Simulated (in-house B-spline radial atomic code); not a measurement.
Inner levels of livermorium as electrons are removed. A shift is the extra binding of the orbital against the neutral atom ([Rn] 5f14 6d10 7s2 7p1/2(2) 7p3/2(2)). The density at the nucleus is averaged over the nuclear charge. Computed with a radial B-spline atomic code at the basis-set limit: Dirac-Hartree-Fock, jj configuration that fills j = l - 1/2 first, finite nuclei.

For ions that NIST doesn't list, the configuration is carried over from the isoelectronic series.

A number in brackets counts the electrons of a j subshell.

```json
{"ion": "Lv80+", "configuration": "[Ar] 3d10 4s2 4p6", "shift of 3p1/2 (eV)": "5475.42", "shift of 2p1/2 (eV)": "5701.08", "shift of 3s1/2 (eV)": "5445.62", "radius of 3p1/2 (bohr)": "0.090773", "radius of 2p1/2 (bohr)": "0.028661", "radius of 3s1/2 (bohr)": "0.098724", "Σ<r²> (bohr²)": "0.64954", "change of density at nucleus (bohr⁻³)": "-47871.7"}
{"ion": "Lv81+", "configuration": "[Ar] 3d10 4s2 4p1/2(2) 4p3/2(3)", "shift of 3p1/2 (eV)": "5608.9", "shift of 2p1/2 (eV)": "5854.95", "shift of 3s1/2 (eV)": "5575.69", "radius of 3p1/2 (bohr)": "0.090713", "radius of 2p1/2 (bohr)": "0.028655", "radius of 3s1/2 (bohr)": "0.098677", "Σ<r²> (bohr²)": "0.58812", "change of density at nucleus (bohr⁻³)": "-36898.6"}
{"ion": "Lv82+", "configuration": "[Ar] 3d10 4s2 4p1/2(2) 4p3/2(2)", "shift of 3p1/2 (eV)": "5743.13", "shift of 2p1/2 (eV)": "6009.85", "shift of 3s1/2 (eV)": "5706.47", "radius of 3p1/2 (bohr)": "0.090652", "radius of 2p1/2 (bohr)": "0.028649", "radius of 3s1/2 (bohr)": "0.098629", "Σ<r²> (bohr²)": "0.52744", "change of density at nucleus (bohr⁻³)": "-25810.6"}
{"ion": "Lv83+", "configuration": "[Ar] 3d10 4s2 4p1/2(2) 4p3/2(1)", "shift of 3p1/2 (eV)": "5878.12", "shift of 2p1/2 (eV)": "6165.8", "shift of 3s1/2 (eV)": "5837.95", "radius of 3p1/2 (bohr)": "0.090591", "radius of 2p1/2 (bohr)": "0.028642", "radius of 3s1/2 (bohr)": "0.098581", "Σ<r²> (bohr²)": "0.46749", "change of density at nucleus (bohr⁻³)": "-14607.6"}
{"ion": "Lv84+", "configuration": "[Ar] 3d10 4s2 4p1/2(2)", "shift of 3p1/2 (eV)": "?", "shift of 2p1/2 (eV)": "?", "shift of 3s1/2 (eV)": "?", "radius of 3p1/2 (bohr)": "?", "radius of 2p1/2 (bohr)": "?", "radius of 3s1/2 (bohr)": "?", "Σ<r²> (bohr²)": "?", "change of density at nucleus (bohr⁻³)": "?"}
{"ion": "Lv85+", "configuration": "[Ar] 3d10 4s2 4p1/2(1)", "shift of 3p1/2 (eV)": "6162.5", "shift of 2p1/2 (eV)": "6501.37", "shift of 3s1/2 (eV)": "6121.91", "radius of 3p1/2 (bohr)": "0.090538", "radius of 2p1/2 (bohr)": "0.028632", "radius of 3s1/2 (bohr)": "0.09844", "Σ<r²> (bohr²)": "0.36473", "change of density at nucleus (bohr⁻³)": "-71454.6"}
{"ion": "Lv86+", "configuration": "[Ar] 3d10 4s2", "shift of 3p1/2 (eV)": "6311.97", "shift of 2p1/2 (eV)": "6681.17", "shift of 3s1/2 (eV)": "6274.52", "radius of 3p1/2 (bohr)": "0.09047", "radius of 2p1/2 (bohr)": "0.028626", "radius of 3s1/2 (bohr)": "0.098348", "Σ<r²> (bohr²)": "0.32177", "change of density at nucleus (bohr⁻³)": "-140808"}
{"ion": "Lv87+", "configuration": "[Ar] 3d10 4s1", "shift of 3p1/2 (eV)": "6462.82", "shift of 2p1/2 (eV)": "6857.39", "shift of 3s1/2 (eV)": "6418.42", "radius of 3p1/2 (bohr)": "0.090395", "radius of 2p1/2 (bohr)": "0.028618", "radius of 3s1/2 (bohr)": "0.098355", "Σ<r²> (bohr²)": "0.27697", "change of density at nucleus (bohr⁻³)": "-434704"}
{"ion": "Lv88+", "configuration": "[Ar] 3d10", "shift of 3p1/2 (eV)": "6614.41", "shift of 2p1/2 (eV)": "7034.66", "shift of 3s1/2 (eV)": "6562.99", "radius of 3p1/2 (bohr)": "0.09032", "radius of 2p1/2 (bohr)": "0.02861", "radius of 3s1/2 (bohr)": "0.098298", "Σ<r²> (bohr²)": "0.23267", "change of density at nucleus (bohr⁻³)": "-732671"}
{"ion": "Lv89+", "configuration": "[Ar] 3d3/2(4) 3d5/2(5)", "shift of 3p1/2 (eV)": "6851.51", "shift of 2p1/2 (eV)": "7324.32", "shift of 3s1/2 (eV)": "6787.41", "radius of 3p1/2 (bohr)": "0.090069", "radius of 2p1/2 (bohr)": "0.028604", "radius of 3s1/2 (bohr)": "0.098059", "Σ<r²> (bohr²)": "0.21889", "change of density at nucleus (bohr⁻³)": "-717296"}
{"ion": "Lv90+", "configuration": "[Ar] 3d3/2(4) 3d5/2(4)", "shift of 3p1/2 (eV)": "?", "shift of 2p1/2 (eV)": "?", "shift of 3s1/2 (eV)": "?", "radius of 3p1/2 (bohr)": "?", "radius of 2p1/2 (bohr)": "?", "radius of 3s1/2 (bohr)": "?", "Σ<r²> (bohr²)": "?", "change of density at nucleus (bohr⁻³)": "?"}
{"ion": "Lv91+", "configuration": "[Ar] 3d3/2(4) 3d5/2(3)", "shift of 3p1/2 (eV)": "7330.2", "shift of 2p1/2 (eV)": "7910.68", "shift of 3s1/2 (eV)": "7240.27", "radius of 3p1/2 (bohr)": "0.089566", "radius of 2p1/2 (bohr)": "0.028591", "radius of 3s1/2 (bohr)": "0.097582", "Σ<r²> (bohr²)": "0.19208", "change of density at nucleus (bohr⁻³)": "-685955"}
{"ion": "Lv92+", "configuration": "[Ar] 3d3/2(4) 3d5/2(2)", "shift of 3p1/2 (eV)": "?", "shift of 2p1/2 (eV)": "?", "shift of 3s1/2 (eV)": "?", "radius of 3p1/2 (bohr)": "?", "radius of 2p1/2 (bohr)": "?", "radius of 3s1/2 (bohr)": "?", "Σ<r²> (bohr²)": "?", "change of density at nucleus (bohr⁻³)": "?"}
{"ion": "Lv93+", "configuration": "[Ar] 3d3/2(4) 3d5/2(1)", "shift of 3p1/2 (eV)": "7814.87", "shift of 2p1/2 (eV)": "8506.46", "shift of 3s1/2 (eV)": "7698.46", "radius of 3p1/2 (bohr)": "0.089064", "radius of 2p1/2 (bohr)": "0.028578", "radius of 3s1/2 (bohr)": "0.097104", "Σ<r²> (bohr²)": "0.16622", "change of density at nucleus (bohr⁻³)": "-653826"}
{"ion": "Lv94+", "configuration": "[Ar] 3d3/2(4)", "shift of 3p1/2 (eV)": "8059.45", "shift of 2p1/2 (eV)": "8807.87", "shift of 3s1/2 (eV)": "7929.55", "radius of 3p1/2 (bohr)": "0.088813", "radius of 2p1/2 (bohr)": "0.028571", "radius of 3s1/2 (bohr)": "0.096865", "Σ<r²> (bohr²)": "0.15364", "change of density at nucleus (bohr⁻³)": "-637464"}
{"ion": "Lv95+", "configuration": "[Ar] 3d3/2(3)", "shift of 3p1/2 (eV)": "8294.95", "shift of 2p1/2 (eV)": "9125.82", "shift of 3s1/2 (eV)": "8169.16", "radius of 3p1/2 (bohr)": "0.08855", "radius of 2p1/2 (bohr)": "0.028553", "radius of 3s1/2 (bohr)": "0.096602", "Σ<r²> (bohr²)": "0.14239", "change of density at nucleus (bohr⁻³)": "-617740"}
{"ion": "Lv96+", "configuration": "[Ar] 3d3/2(2)", "shift of 3p1/2 (eV)": "8531.98", "shift of 2p1/2 (eV)": "9446.32", "shift of 3s1/2 (eV)": "8410.19", "radius of 3p1/2 (bohr)": "0.088288", "radius of 2p1/2 (bohr)": "0.028534", "radius of 3s1/2 (bohr)": "0.096339", "Σ<r²> (bohr²)": "0.13135", "change of density at nucleus (bohr⁻³)": "-597764"}
{"ion": "Lv97+", "configuration": "[Ar] 3d3/2(1)", "shift of 3p1/2 (eV)": "8770.54", "shift of 2p1/2 (eV)": "9769.35", "shift of 3s1/2 (eV)": "8652.66", "radius of 3p1/2 (bohr)": "0.088027", "radius of 2p1/2 (bohr)": "0.028515", "radius of 3s1/2 (bohr)": "0.096076", "Σ<r²> (bohr²)": "0.12052", "change of density at nucleus (bohr⁻³)": "-577534"}
{"ion": "Lv98+", "configuration": "[Ne] 3s2 3p6", "shift of 3p1/2 (eV)": "9010.62", "shift of 2p1/2 (eV)": "10094.9", "shift of 3s1/2 (eV)": "8896.56", "radius of 3p1/2 (bohr)": "0.087766", "radius of 2p1/2 (bohr)": "0.028495", "radius of 3s1/2 (bohr)": "0.095814", "Σ<r²> (bohr²)": "0.10988", "change of density at nucleus (bohr⁻³)": "-557050"}
```

Q: Fill in the row of Lv84+.

A: shift of 3p1/2 (eV): 6013.85; shift of 2p1/2 (eV): 6322.78; shift of 3s1/2 (eV): 5970.14; radius of 3p1/2 (bohr): 0.090529; radius of 2p1/2 (bohr): 0.028636; radius of 3s1/2 (bohr): 0.098532; Σ<r²> (bohr²): 0.40825; change of density at nucleus (bohr⁻³): -3291.6.

Q: Fill in the row of Lv90+.

A: shift of 3p1/2 (eV): 7090.11; shift of 2p1/2 (eV): 7616.32; shift of 3s1/2 (eV): 7013.17; radius of 3p1/2 (bohr): 0.089818; radius of 2p1/2 (bohr): 0.028598; radius of 3s1/2 (bohr): 0.097821; Σ<r²> (bohr²): 0.20536; change of density at nucleus (bohr⁻³): -701724.

Q: Fill in the row of Lv92+.

A: shift of 3p1/2 (eV): 7571.79; shift of 2p1/2 (eV): 8207.39; shift of 3s1/2 (eV): 7468.7; radius of 3p1/2 (bohr): 0.089315; radius of 2p1/2 (bohr): 0.028585; radius of 3s1/2 (bohr): 0.097343; Σ<r²> (bohr²): 0.17903; change of density at nucleus (bohr⁻³): -669989.

Time and hardware: 20 timed runs behind this needed 0.18 to 1.8 s of wall time each (median 0.42 s), on one thread (processor not recorded).
